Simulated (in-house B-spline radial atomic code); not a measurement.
**Removing one electron from Pa⁸¹⁺**

Closed shell [He] 2s2 2p6. Computed with an all-electron radial atomic-structure program (B-spline basis): Koopmans values of Dirac-Hartree-Fock plus a diagonal self-energy, in second order or with its direct term screened (direct RPA, with the hole-particle interaction, or full time-dependent Hartree-Fock), linearised in energy; no-pair Dirac-Coulomb Hamiltonian, finite nucleus. Shifts add to the Koopmans value (the ΔSCF shift is orbital relaxation alone); the final value takes TDHF screening with Breit and QED.

Command:
```bash
python run_mb.py task.json out
```
Settings (nuclear radius in fm, box in bohr, cutoff in hartree):
```
basis_form          2
Z                   91
core_configuration  [He] 2s2 2p6
rms_radius          5.69952
mass_number         231
speed_of_light      137.036
box_radius          1.822
lmax                7
intervals           55
virtual_cutoff      33124.0
```

Run time, properties included: 5 s on 1 thread of Arm Neoverse N1, on a shared host.

Energies in eV:

| subshell | Koopmans | ΔSCF shift | second order | direct RPA | hole-particle | TDHF | Breit + QED | final |
| --- | --- | --- | --- | --- | --- | --- | --- | --- |
| 2p3/2 | 24711.57 | -3.135 | ? | ? | ? | ? | ? | ? |
| 2p1/2 | 28463.25 | -5.402 | -3.336 | -3.025 | -3.187 | -3.215 | -93.480 | 28366.56 |
| 2s1/2 | 29134.94 | -3.145 | -3.970 | -3.674 | -3.851 | -3.875 | -94.918 | 29036.15 |

(1) What does the self-energy do to 2p3/2?

Results:

(1) It shifts the removal energy by -1.425 eV in second order, -1.270 with direct RPA, -1.356 with the hole-particle term and -1.369 with TDHF screening (quasi-particle weight 1.000); Breit and QED add -51.190 eV. The final value is 24659.01 eV, against 24660 ± 160 eV (NIST, tabulated theory).
